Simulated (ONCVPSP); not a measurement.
## Wu-Cohen ONCV dataset for Be (Z = 4), scalar-relativistic all-electron reference.

beryllium, optimised norm-conserving Vanderbilt (ONCV), made with ONCVPSP 4.0.1 (Wu-Cohen, scalar-relativistic). Core none, reference 1s2 2s1.75 (charge +0.25). Waves: 1s+2s: rc 0.75 bohr, ncon 4, nbas 9, qcut 21.1 1/bohr, 2 projectors; p scattering state at 0.02 Ha: rc 0.65 bohr, ncon 5, nbas 10, qcut 11.5 1/bohr, 2 projectors, debl 3.1 Ha; d scattering state at 0.03 Ha: rc 0.70 bohr, ncon 4, nbas 7, qcut 13.9 1/bohr, 2 projectors, debl 3.4 Ha. Local part: polynomial inside 0.60 bohr (lpopt 1, dvloc0 2 Ha). Core correction: none.

All-electron outer shells of the reference configuration (Wu-Cohen, scalar-relativistic, ld1.x):

```tsv
shell	level (eV)	outermost node (bohr)	outermost maximum (bohr)
1s	-108.47	–	0.27
2s	-7.43	0.59	2.02
```

Results:

```json
{
 "Cutoffs needed": "130 Ha and 156 Ha (the cutoffs (Ha) at which the residual kinetic energy of the hardest occupied pseudo-wave falls to 1 and 0.1 mHa per electron)",
 "Ghost test": "no bound ghost flagged; no localised positive-energy state flagged",
 "Largest excitation error": "+2.1 meV (all-electron minus pseudo) for 1s2 2s0 2p1, out of 4 test configurations"
}
```

Generation and tests took about 8.6 s on one core of a shared server CPU.
